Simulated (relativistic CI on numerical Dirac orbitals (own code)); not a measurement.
**Level scheme of Ag XXXIII**

Computed by Dirac-Coulomb-Breit CI, orbitals from a KLI potential per configuration, model QED (radiative potential, 1s self-energy scaled to tabulated hydrogen-like ionisation energies), unscaled Slater integrals (own radial code, finite nucleus).

CI space (outside the closed core [Ne]): 3s²3p³, 3s3p⁴, 3s²3p²3d, 3p⁵, 3s3p³3d, 3p⁴3d, 3s3p²3d², 3s²3p3d4p, 3p⁴4s, 3s3p²3d4s, 3p⁴4p, 3s²3p²4s, 3s²3p²4p, 3p³3d4p, 3s²3p²4d, 3s3p³4s, 3s²3p²4f, 3s3p³4p, 3s3p³4d, 3s3p³4f, 3s²3p²5s, 3s²3p²5p, 3s²3p4s4p, 3s²3p²5d, 3s²3p²5f, 3s²3p²5g, 3s3p²4s², 3s3p³5s, 3s²3p3d², 3s²3d³, 3s3p3d³, 3s²3d²4s, 3s²3d²4p, 3s²3d²4d, 3p³3d², 3p²3d³, 3p²3d²4s, 3p²3d²4p, 3p²3d²4d, 3s²3p3d4s, 3s3p3d²4s, 3s²3d4s², 3s²3d4s4p, 3s²3d4s4d, 3s3p²3d4p, 3s3p3d²4p, 3s3p3d4s4p, 3s3p3d4p², 3s3p3d4p4d, 3p³3d4s, 3p²3d4s², 3p²3d4s4p, 3p²3d4s4d, 3s²3p4s², 3s3p3d4s², 3s²4s²4p, 3s²4s²4d, 3s²3p4p², 3s²3d4p², 3s²4s4p², 3s²4p³, 3s²4p²4d, 3s3p²4s4p, 3s3p4s²4p, 3s3p4s4p², 3s3p4s4p4d. Double excitations out of closed p, d and f shells are left out; levels of such configurations are missing from the list, as are those of other unlisted configurations, and high levels can miss mixing partners. These lack a partner that the ground configuration has and come out too high: 3s²3p²4f, 3s3p³4d, 3s3p³4f, 3s²3p²5s, 3s²3p²5p.

The lowest level is 3s²3p³ ²P°3/2, with 39 % of that term; Hund's rules for 3s²3p³ give ⁴S° with J = 3/2, of which the calculation keeps J, while another term leads.

| No. | Configuration | Term | J | E (eV) | % | Landé g | Lifetime (s) |
| --- | --- | --- | --- | --- | --- | --- | --- |
| 1 | 3s²3p³ | ²P° | 3/2 | 0.000 | 39 | 1.464 |  |
| 2 | 3s²3p³ | ²D° | 3/2 | 34.652 | 48 | 1.392 | 2.14e-06 |
| 3 | 3s²3p³ | ²D° | 5/2 | 41.459 | 98 | 1.195 | 1.10e-05 |
| 4 | 3s²3p³ | ²P° | 1/2 | 49.980 | 98 | 0.660 | 2.13e-06 |
| 5 | 3s²3p³ | ²P° | 3/2 | 85.139 | 56 | 1.266 | 7.88e-07 |
| 6 | 3s3p⁴ | ⁴P | 5/2 | 117.719 | 69 | 1.512 | 1.26e-10 |
| 7 | 3s²3p²3d | ⁴F | 3/2 | 123.959 | 28 | 0.914 | 3.71e-10 |
| 8 | 3s3p⁴ | ⁴P | 1/2 | 136.444 | 48 | 2.340 | 2.88e-11 |
| 9 | 3s3p⁴ | ⁴P | 3/2 | 139.556 | 35 | 1.138 | 2.00e-11 |
| 10 | 3s²3p²3d | ⁴F | 5/2 | 143.399 | 34 | 1.179 | 2.86e-11 |
| 11 | 3s3p⁴ | ⁴P | 3/2 | 157.032 | 34 | 1.302 | 5.04e-11 |
| 12 | 3s²3p²3d | ²P | 3/2 | 160.124 | 38 | 1.024 | 2.19e-10 |
| 13 | 3s²3p²3d | ²F | 5/2 | 160.209 | 35 | 1.044 | 6.43e-10 |
| 14 | 3s²3p²3d | ⁴D | 1/2 | 161.042 | 66 | 0.341 | 1.68e-10 |
| 15 | 3s3p⁴ | ²D | 5/2 | 165.117 | 36 | 1.144 | 1.28e-10 |
| 16 | 3s²3p²3d | ⁴F | 7/2 | 166.712 | 46 | 1.113 | 2.93e-09 |
| 17 | 3s²3p²3d | ⁴D | 7/2 | 170.235 | 48 | 1.303 | 1.96e-08 |
| 18 | 3s²3p²3d | ⁴F | 9/2 | 176.969 | 54 | 1.228 | 9.47e-05 |
| 19 | 3s3p⁴ | ²P | 1/2 | 178.201 | 25 | 1.138 | 9.54e-12 |
| 20 | 3s²3p²3d | ⁴D | 3/2 | 179.454 | 40 | 1.154 | 1.73e-11 |
| 21 | 3s²3p²3d | ⁴P | 5/2 | 180.346 | 30 | 1.267 | 6.60e-12 |
| 22 | 3s²3p²3d | ⁴P | 3/2 | 186.942 | 24 | 1.245 | 2.28e-12 |
| 23 | 3s²3p²3d | ⁴D | 5/2 | 188.736 | 34 | 1.283 | 4.22e-12 |
| 24 | 3s²3p²3d | ²G | 7/2 | 189.632 | 50 | 1.052 | 2.03e-11 |
| 25 | 3s²3p²3d | ⁴P | 1/2 | 190.362 | 39 | 2.029 | 2.99e-12 |
| 26 | 3s²3p²3d | ²P | 3/2 | 196.137 | 35 | 1.309 | 3.96e-12 |
| 27 | 3s²3p²3d | ²D | 3/2 | 198.576 | 59 | 0.948 | 7.78e-12 |
| 28 | 3s²3p²3d | ²D | 5/2 | 198.755 | 49 | 1.129 | 3.66e-12 |
| 29 | 3s²3p²3d | ²P | 1/2 | 203.896 | 62 | 1.203 | 6.40e-12 |
| 30 | 3s²3p²3d | ²F | 7/2 | 213.038 | 48 | 1.248 | 1.81e-10 |
| 31 | 3s²3p²3d | ²P | 1/2 | 213.673 | 38 | 1.202 | 9.28e-12 |
| 32 | 3s²3p²3d | ²G | 9/2 | 216.114 | 54 | 1.208 | 1.60e-06 |
| 33 | 3s²3p²3d | ⁴P | 1/2 | 221.371 | 30 | 1.397 | 2.64e-12 |
| 34 | 3s²3p²3d | ²D | 5/2 | 222.328 | 35 | 1.197 | 2.90e-12 |
| 35 | 3s²3p²3d | ²D | 3/2 | 222.559 | 36 | 1.132 | 2.55e-12 |
| 36 | 3s²3p²3d | ²F | 7/2 | 226.555 | 76 | 1.104 | 3.22e-12 |
| 37 | 3s²3p²3d | ²D | 5/2 | 233.247 | 83 | 1.203 | 2.59e-10 |
| 38 | 3s²3p²3d | ²D | 3/2 | 234.460 | 47 | 1.028 | 3.34e-12 |
| 39 | 3s3p³3d | ⁶D° | 5/2 | 241.637 | 49 | 1.427 | 1.46e-10 |
| 40 | 3s3p³3d | ⁶D° | 1/2 | 242.138 | 66 | 2.953 | 2.01e-10 |
| 41 | 3s3p³3d | ⁶D° | 3/2 | 242.189 | 59 | 1.582 | 1.21e-10 |
| 42 | 3s3p³3d | ⁶D° | 7/2 | 243.532 | 52 | 1.440 | 2.39e-10 |
| 43 | 3s²3p²3d | ²D | 3/2 | 244.381 | 61 | 1.026 | 4.33e-12 |
| 44 | 3s²3p²3d | ²D | 5/2 | 247.142 | 54 | 1.115 | 3.62e-12 |
| 45 | 3s3p⁴ | ²P | 1/2 | 247.505 | 24 | 1.653 | 2.58e-12 |
| 46 | 3s3p³3d | ⁶D° | 9/2 | 250.190 | 66 | 1.463 | 2.22e-10 |
| 47 | 3s3p³3d | ⁴F° | 3/2 | 253.880 | 42 | 0.841 | 3.57e-11 |
| 48 | 3p⁵ | ²P° | 3/2 | 257.835 | 40 | 1.312 | 2.53e-11 |
| 49 | 3s3p³3d | ⁴D° | 5/2 | 258.944 | 34 | 1.373 | 3.88e-11 |
| 50 | 3s3p³3d | ⁴G° | 5/2 | 267.378 | 42 | 0.807 | 1.55e-11 |
| 51 | 3s3p³3d | ⁴D° | 7/2 | 269.195 | 30 | 1.261 | 3.14e-11 |
| 52 | 3s3p³3d | ⁴D° | 1/2 | 269.697 | 51 | 0.577 | 1.40e-11 |
| 53 | 3s3p³3d | ⁴D° | 3/2 | 274.012 | 51 | 1.098 | 6.53e-11 |
| 54 | 3s3p³3d | ⁴D° | 1/2 | 274.554 | 65 | 0.721 | 6.00e-11 |
| 55 | 3s3p³3d | ⁴F° | 5/2 | 276.016 | 49 | 1.176 | 4.35e-11 |
| 56 | 3s3p³3d | ⁴G° | 7/2 | 276.288 | 39 | 1.126 | 1.89e-11 |
| 57 | 3s3p³3d | ⁴D° | 1/2 | 279.184 | 31 | 1.417 | 3.13e-11 |
| 58 | 3s3p³3d | ⁴F° | 7/2 | 279.624 | 61 | 1.294 | 3.74e-11 |
| 59 | 3s3p³3d | ²F° | 5/2 | 283.542 | 22 | 1.109 | 9.08e-12 |
| 60 | 3s3p³3d | ⁴D° | 3/2 | 284.388 | 46 | 1.362 | 1.13e-11 |
| 61 | 3s3p³3d | ⁴D° | 7/2 | 285.866 | 44 | 1.222 | 4.14e-11 |
| 62 | 3s3p³3d | ⁴G° | 9/2 | 286.067 | 45 | 1.262 | 9.64e-11 |
| 63 | 3s3p³3d | ²D° | 3/2 | 288.291 | 24 | 1.266 | 8.88e-12 |
| 64 | 3s3p³3d | ⁴F° | 9/2 | 291.052 | 60 | 1.300 | 3.65e-11 |
| 65 | 3s3p³3d | ²P° | 1/2 | 292.007 | 52 | 0.615 | 4.35e-11 |
| 66 | 3s²3p3d² | ⁴G° | 5/2 | 292.793 | 38 | 0.841 | 9.19e-12 |
| 67 | 3s3p³3d | ²G° | 9/2 | 297.414 | 63 | 1.155 | 8.38e-11 |
| 68 | 3s3p³3d | ⁴D° | 1/2 | 298.556 | 47 | 0.573 | 4.51e-12 |
| 69 | 3s3p³3d | ⁴P° | 5/2 | 298.671 | 47 | 1.414 | 4.01e-12 |
| 70 | 3s3p³3d | ⁴G° | 11/2 | 298.865 | 95 | 1.269 | 4.12e-11 |

Energies count from the lowest computed level; ° marks odd parity; lifetimes are radiative, by E1, M1, E2, M2, E3 decay to levels of this space only.

The mean weight of the leading LS term, summed over parents, in these 70 levels is 48 %, and that of the leading jj configuration (from the same eigenvectors) 64 %, so jj coupling describes them better and the LS labels are nominal.

At this charge energies of transitions that change n are usually good to better than 1 %, and those within a shell (Δn = 0) to a few per cent.

LS names give the leading component of a level, which can be under half, so a name can repeat, a term be missing and a line seem to break the LS rules.

Run time: the run behind this needed 13 s (wall time) on one thread of Intel Xeon Platinum 8259CL (Skylake/Cascade Lake). The host was shared with other jobs, which can slow a run.
